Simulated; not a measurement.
Consider the formal exchange of groups at a Ge–N bond: `C[SiH2][NH][GeH3]` + `[CH3][AlH2]` → `[AlH2][CH2][GeH3]` + `C[SiH2]N`.

Gas-phase electronic energies from the program, PBE0-D4/def2-TZVP geometries. CCSD(T)/CBS adds triple-zeta CCSD(T) − MP2 to the extrapolated MP2 energy (def2 sets, frozen cores). This one scheme is used for every species. DFT in def2-TZVPP. B3LYP here is the variant with VWN-RPA as its local correlation; programs differ in this. HSE06 is defined as in plane-wave codes. For Ge outer-core shells are correlated without core-valence functions, which leaves a few kJ/mol of doubt a bond. Scalar relativity is left out up to krypton. Each species was taken in one conformer, which may not be the lowest.

`C[SiH2][NH][GeH3]`:

Z-matrix (Å, degrees):
```
C
Si 1 1.866
H 1 1.093 2 110.6
H 1 1.092 2 111.0 3 120.5
H 1 1.094 2 110.9 3 -119.3
N 2 1.722 1 111.7 3 180.0
H 2 1.495 1 107.8 3 55.6
H 2 1.489 1 111.1 3 -62.1
Ge 6 1.837 2 127.3 1 139.4
H 6 1.010 2 117.1 1 -56.5
H 9 1.539 6 108.1 2 -151.8
H 9 1.543 6 112.0 2 88.4
H 9 1.534 6 107.1 2 -31.9
```

`[CH3][AlH2]`:

Cartesian coordinates in Å:
```
C -0.079 -0.748 -0.486
Al 0.080 0.898 0.549
H 0.470 -0.706 -1.430
H 0.342 -1.583 0.087
H -1.119 -1.009 -0.700
H 1.371 1.817 0.415
H -1.065 1.329 1.564
```

`[AlH2][CH2][GeH3]`:

Z-matrix (Å, degrees):
```
C
Ge 1 1.959
Al 1 1.944 2 113.5
H 1 1.094 2 106.5 3 -122.3
H 1 1.094 2 106.5 3 122.4
H 2 1.540 1 111.3 3 179.7
H 2 1.541 1 110.3 3 59.2
H 2 1.541 1 110.2 3 -59.9
H 3 1.588 1 120.0 2 89.1
H 3 1.588 1 120.0 2 -89.5
```

`C[SiH2]N`:

Z-matrix (Å, degrees):
```
C
Si 1 1.871
H 1 1.093 2 111.2
H 1 1.094 2 110.5 3 119.8
H 1 1.093 2 111.2 3 -120.4
N 2 1.720 1 116.4 3 60.2
H 2 1.489 1 108.4 3 -179.4
H 2 1.489 1 108.4 3 -60.3
H 6 1.007 2 120.7 1 73.7
H 6 1.007 2 120.7 1 -73.5
```

```
             level  ΔE (kJ/mol)  difference from CCSD(T)/CBS
       LDA (SPW92)          8.2                         -3.9
            PBE-D4         10.1                         -2.0
         revPBE-D4         12.6                          0.5
           BLYP-D4         16.7                          4.6
         r2SCAN-D4         12.8                          0.7
            B97M-V         17.3                          5.2
          B3LYP-D4         16.6                          4.5
        r2SCANh-D4         12.8                          0.7
        r2SCAN0-D4         12.8                          0.7
          HSE06-D4         11.0                         -1.1
          BHLYP-D4         18.4                          6.3
      CAM-B3LYP-D4         17.7                          5.6
           ωB97X-V         15.9                          3.8
           ωB97M-V         14.2                          2.1
          PBE-QIDH         12.8                          0.7
               PBE          8.9                         -3.2
            revPBE          8.9                         -3.2
              BLYP         14.1                          2.0
            r2SCAN         12.3                          0.2
              PBE0         10.0                         -2.1
             B3LYP         14.7                          2.6
           r2SCANh         12.3                          0.2
             HSE06         10.0                         -2.1
             BHLYP         17.2                          5.1
         CAM-B3LYP         16.5                          4.4
           LC-ωPBE         12.6                          0.5
RPA@PBE/def2-TZVPP         16.1                          4.0
       HF/def2-SVP         25.5                         13.4
      MP2/def2-SVP         21.9                          9.8
  CCSD(T)/def2-SVP         22.1                         10.0
     HF/def2-TZVPP         22.3                         10.2
    MP2/def2-TZVPP         14.5                          2.4
SCS-MP2/def2-TZVPP         17.4                          5.3
   CCSD/def2-TZVPP         15.4                          3.3
CCSD(T)/def2-TZVPP         14.8                          2.7
     HF/def2-QZVPP         22.7                         10.6
    MP2/def2-QZVPP         13.1                          1.0
SCS-MP2/def2-QZVPP         16.1                          4.0
      HF/CBS(def2)         22.8                         10.7
    CCSD/CBS(def2)         12.7                          0.6
       CCSD(T)/CBS         12.1                            0
```

Largest T1 diagnostic among the species: 0.011.

From BLYP to BHLYP (50 % exact exchange), in def2-TZVPP and without D4, ΔE moves by +3.1 kJ/mol. In def2-TZVPP, CCSD(T) changes the Hartree–Fock value by −7.5 kJ/mol (the triples alone add −0.6 kJ/mol) and MP2 changes it by −7.8 kJ/mol.

CCSD(T)/CBS has its own doubt, a few kJ/mol and more with outer-core shells, so smaller differences from it don't rank the levels.

Wall-clock times of runs on species here (7 to 13 atoms): HSE06-D4/def2-TZVPP single point, 1.6 s on 2 threads; PBE0-D4/def2-TZVPP single point (4 runs), 1.2 to 3.7 s each on 2 to 4 threads; CAM-B3LYP-D4/def2-TZVPP single point (4 runs), 1.3 to 4.5 s each on 2 to 4 threads; r2SCAN-D4/def2-TZVPP single point (4 runs), 2.3 to 6 s each on 2 to 4 threads; PBE0-D4/def2-TZVP relaxation (4 runs), 4.3 to 45 s each on 2 to 4 threads; CCSD(T)/def2-QZVPP single point, 6.2 min on 2 threads. The processor was Arm Neoverse V2 (where recorded). Some hosts were shared with other jobs. The program was a development build.
